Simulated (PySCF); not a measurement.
In(H)2(Cl)(OMe2) (C2H8ClInO), SMILES COC.[Cl][InH2] (of its parts, which are bonded in the computed structure), neutral, multiplicity 1.

Coordinates come from a PBE-D3(BJ)/def2-SVP optimisation. The def2 effective core potentials stand for the cores of In; spin–orbit coupling is left out.

Method: PBE-D3(BJ)/def2-SVP run with PySCF 2.14.0.

Frequencies are harmonic and unscaled.

| mode | ν (cm⁻¹) | IR (km/mol) | moving atoms (share of kinetic energy) |
|---|---|---|---|
| 1 | 68 | 1.7 | C 50 %, H 26 %, Cl 19 % |
| 2 | 93 | 7.9 | Cl 52 %, C 24 %, H 12 %, In 10 % |
| 3 | 158 | 1.0 | C 33 %, H 30 %, In 20 %, O 14 % |
| 4 | 164 | 0.1 | C 50 %, H 31 %, O 15 % |
| 5 | 195 | 10.5 | H 54 %, O 28 %, In 9 %, C 9 % |
| 6 | 215 | 0.0 | H 98 % |
| 7 | 296 | 21.9 | H 46 %, O 45 % |
| 8 | 318 | 41.3 | Cl 75 %, In 23 % |
| 9 | 331 | 4.0 | H 94 % |
| 10 | 401 | 28.9 | H 95 % |
| 11 | 421 | 14.5 | H 38 %, C 34 %, O 28 % |
| 12 | 557 | 133.7 | H 97 % |
| 13 | 573 | 145.4 | H 98 % |
| 14 | 903 | 59.0 | C 56 %, O 26 %, H 18 % |
| 15 | 1071 | 53.4 | H 39 %, C 38 %, O 23 % |
| 16 | 1114 | 0.0 | H 80 %, C 19 % |
| 17 | 1141 | 54.8 | H 44 %, O 30 %, C 26 % |
| 18 | 1157 | 1.0 | H 72 %, C 18 %, O 10 % |
| 19 | 1223 | 2.3 | H 60 %, C 25 %, O 15 % |
| 20 | 1386 | 0.2 | H 90 % |
| 21 | 1399 | 6.0 | H 97 % |
| 22 | 1408 | 13.0 | H 94 % |
| 23 | 1420 | 3.5 | H 96 % |
| 24 | 1422 | 5.6 | H 88 %, C 12 % |
| 25 | 1435 | 20.6 | H 96 % |
| 26 | 1746 | 61.6 | H 100 % |
| 27 | 1762 | 247.0 | H 99 % |
| 28 | 2946 | 30.2 | H 97 % |
| 29 | 2951 | 45.1 | H 97 % |
| 30 | 3036 | 28.9 | H 90 %, C 10 % |
| 31 | 3042 | 0.0 | H 90 %, C 10 % |
| 32 | 3094 | 3.3 | H 91 %, C 9 % |
| 33 | 3094 | 6.5 | H 90 %, C 10 % |
